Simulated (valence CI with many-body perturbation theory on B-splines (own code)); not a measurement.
## Mc XLV: what each term of the Hamiltonian does

Calculated by configuration interaction combined with many-body perturbation theory (CI+MBPT): three valence electrons over a frozen Dirac-Fock core [Xe] 4f14, radial functions for each j: 9 s, 9 p, 10 d, 8 f, 5 g, 3 h, 1 i, with the one-electron correlation potential Σ1 (screened to all orders), the two-electron term Σ2, the three-electron term Σ3, Breit, model QED; selected single and double excitations, second order for the rest (own B-spline code, finite nucleus).

No measured spectrum was set against this ion. As an estimate, large intervals hold to a few tenths of a per cent, small ones and those within an open d or f shell to about a per cent. The list stops below the first excitations out of the core. Only levels of the ground parity were solved; by the run's estimate the other parity begins above the list, which can be wrong where configurations are misplaced. The start configuration was taken from a lighter ion of the sequence.

Each rung adds one term. CI alone is the Dirac-Coulomb CI over the frozen core; QED comes last and gives the full result, which names the levels. Energies are above (5d3/2^3) J=3/2 on the same rung, in eV.

Levels are named by their leading jj configuration (3d3/2^4 stands for four electrons in 3d with j = 3/2), which in mixed levels can hold well under half, so a name can repeat and another be missing. Letters in brackets count levels of one name in rising energy.

| Level | CI alone | Σ1 | Σ2 | Σ3 | Breit | QED | Full |
| --- | --- | --- | --- | --- | --- | --- | --- |
| (5d3/2^2 5d5/2) J=5/2 [a] | 45.07 | +0.312 | +0.113 | +0.007 | -0.625 | +0.096 | 44.97 |
| (5d3/2^2 5d5/2) J=3/2 | 46.81 | +0.311 | +0.062 | +0.027 | -0.607 | +0.096 | 46.70 |
| (5d3/2^2 5d5/2) J=9/2 | 49.04 | +0.314 | -0.147 | +0.005 | -0.696 | +0.096 | 48.61 |
| (5d3/2^2 5d5/2) J=1/2 | 48.78 | +0.311 | +0.038 | +0.022 | -0.617 | +0.096 | 48.63 |
| (5d3/2^2 5d5/2) J=7/2 | 49.08 | +0.315 | -0.068 | -0.016 | -0.673 | +0.096 | 48.73 |
| (5d3/2^2 5d5/2) J=5/2 [b] | 57.17 | +0.315 | -0.163 | -0.042 | -0.616 | +0.097 | 56.76 |
| (5d3/2 5d5/2^2) J=7/2 [a] | 93.13 | +0.622 | +0.235 | +0.006 | -1.253 | +0.192 | 92.93 |
| (5d3/2 5d5/2^2) J=9/2 | 95.23 | +0.625 | +0.100 | +0.009 | -1.297 | +0.193 | 94.86 |
| (5d3/2 5d5/2^2) J=3/2 [a] | 96.21 | +0.622 | +0.301 | -0.009 | -1.216 | +0.192 | 96.10 |
| (5d3/2 5d5/2^2) J=1/2 | 97.27 | +0.623 | +0.262 | +0.005 | -1.226 | +0.193 | 97.13 |
| (5d3/2 5d5/2^2) J=5/2 [a] | 97.54 | +0.621 | +0.094 | -0.034 | -1.227 | +0.192 | 97.19 |
| (5d3/2 5d5/2^2) J=11/2 | 98.71 | +0.627 | -0.115 | -0.006 | -1.336 | +0.192 | 98.07 |
| (5d3/2 5d5/2^2) J=7/2 [b] | 101.23 | +0.624 | -0.039 | -0.036 | -1.273 | +0.192 | 100.70 |
| (5d3/2 5d5/2^2) J=5/2 [b] | 101.24 | +0.626 | +0.044 | -0.045 | -1.251 | +0.193 | 100.80 |
| (5d3/2 5d5/2^2) J=3/2 [b] | 107.84 | +0.625 | +0.211 | -0.076 | -1.207 | +0.193 | 107.59 |

The middle columns are the shifts that each term adds.

Q: How does the ionisation energy move along the ladder, and which term matters most?

A: CI alone 1726.1, + Σ1 1728.9, + Σ2 1730.4, + Σ3 1730.3, + Breit 1728.7, + QED 1728.8 eV. The largest step is Σ1, 2.8 eV.

Cost: the run behind this took 77 s of wall time on one thread of Arm Neoverse V1. The host was shared, so the time is rough.
